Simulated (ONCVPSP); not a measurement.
**Fm: ONCV pseudisation with PBE, scalar-relativistic reference atom.**

```json
{
  "Element": "fermium",
  "Generator": "ONCVPSP 4.0.1",
  "Type": "optimised norm-conserving Vanderbilt (ONCV)",
  "Functional": "PBE",
  "Relativity": "scalar-relativistic",
  "Frozen core": "[Xe] 4f14 5d10",
  "Valence charge": "22",
  "Reference configuration": "5f12 6s2 6p6 7s1.75 (charge +0.25)",
  "Partial waves": "6s+7s: rc 2.05 bohr, ncon 3, nbas 7, qcut 4.5 1/bohr, 2 projectors; 6p: rc 1.65 bohr, ncon 3, nbas 6, qcut 5.9 1/bohr, 2 projectors, debl 0.7 Ha; d scattering state at 0.06 Ha: rc 1.80 bohr, ncon 4, nbas 8, qcut 6.4 1/bohr, 2 projectors, debl 2.2 Ha; 5f: rc 1.35 bohr, ncon 4, nbas 9, qcut 14.8 1/bohr, 2 projectors, debl 2.9 Ha",
  "Local potential": "polynomial inside 1.20 bohr (lpopt 1, dvloc0 0 Ha)",
  "Core correction": "Teter function, fcfact 4.75, rcfact 1.65"
}
```

In the p channel the program set the typed energies aside and used -0.974, 0.250 Ha. In the d channel the program set the typed energies aside and used 0.050, 2.250 Ha.

All-electron outer shells of the reference configuration (PBE, scalar-relativistic, ld1.x):

| shell | level (eV) | outermost node (bohr) | outermost maximum (bohr) |
| --- | --- | --- | --- |
| 6s | -61.67 | 0.66 | 1.14 |
| 6p | -26.50 | 0.76 | 1.39 |
| 5f | -6.56 | 0.37 | 0.82 |
| 7s | -5.35 | 1.50 | 3.14 |

What the tests gave:

```
Cutoffs needed             : 74 Ha and 84 Ha (the cutoffs (Ha) at which the residual kinetic energy of the hardest occupied pseudo-wave falls to 1 and 0.1 mHa per electron)
Ghost test                 : no bound ghost flagged; GHOST(+) flagged for s at 6.5 eV, d at 177.1 eV
Largest excitation error   : +73 meV (all-electron minus pseudo) for 5f11 6s2 6p6 7s2, out of 4 test configurations
rms error of d²Exc/dni dnj : 4.26 mHa without and 3.03 mHa with the model core
```

Generation and tests took about 5.2 s on one core of a shared server CPU.
